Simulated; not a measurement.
Values are calculated unless marked as measured or tabulated.
Task: The mean radii <r> (bohr) of the occupied orbitals of an atom or ion are listed with their occupations. Level of theory: Dirac Kohn-Sham, RPBE, spin-unpolarised, spherical densities, point nucleus (a radial shooting solver on a logarithmic mesh with Libxc functionals).

| orbital | occ. | <r> |
|---|---|---|
| 1s1/2 | 2 | 0.01479 |
| 2s1/2 | 2 | 0.06144 |
| 2p1/2 | 2 | 0.05011 |
| 2p3/2 | 4 | 0.05967 |
| 3s1/2 | 2 | 0.1598 |
| 3p1/2 | 2 | 0.1506 |
| 3p3/2 | 4 | 0.1679 |
| 3d3/2 | 4 | 0.1453 |
| 3d5/2 | 6 | 0.1505 |
| 4s1/2 | 2 | 0.3499 |
| 4p1/2 | 2 | 0.3495 |
| 4p3/2 | 4 | 0.3849 |
| 4d3/2 | 4 | 0.3850 |
| 4d5/2 | 6 | 0.3959 |
| 4f5/2 | 6 | 0.3944 |
| 4f7/2 | 8 | 0.4001 |
| 5s1/2 | 2 | 0.7505 |
| 5p1/2 | 2 | 0.7893 |
| 5p3/2 | 4 | 0.8717 |
| 5d3/2 | 4 | 1.015 |
| 5d5/2 | 6 | 1.047 |
| 6s1/2 | 2 | 1.740 |
| 6p1/2 | 2 | 1.985 |
| 6p3/2 | 3 | 2.224 |

Name the element and its charge. Open shells, if any, fill j = l - 1/2 first.

Result: Z = 87, francium, charge +2: Fr2+ in [Hg] 6p5. The 1s radius gives Z: for a bare nucleus <r> = (2 gamma + 1)/(2Z) with gamma = sqrt(1 - (Z/c)^2), 0.01463 bohr for Z = 87, and screening makes it slightly larger (0.01479 here). The occupations add up to 85, and the charge is Z minus that.

Run time: the run behind this took 0.21 s (wall time) on one thread (processor not recorded).
